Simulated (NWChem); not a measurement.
```json
[
 {"": "A", "SMILES": "[O+]#[C-]->[Ag][I]", "formula": "CAgIO", "geometry optimised at": "PBE0/def2-SVP"},
 {"": "B", "SMILES": "[Be]([SH])[OH]", "formula": "BeH2SO", "geometry optimised at": "PBE-D3(BJ)/def2-SVP"},
 {"": "C", "SMILES": "[SH][In]([Cl])[Cl]", "formula": "InHSCl2", "geometry optimised at": "PBE0/def2-SVP"},
 {"": "D", "SMILES": "[F][La]([Cl])[Cl]", "formula": "LaCl2F", "geometry optimised at": "PBE0/def2-SVP"}
]
```

### Question
Rank by dipole moment, lowest first, as NWChem gives it at B3LYP/def2-SVP; def2 core potentials past Kr. Flexible species stand in one conformer each, which need not be the lowest.

### Answer
C (1.77 D), B (2.07 D), D (3.16 D), A (5.36 D)
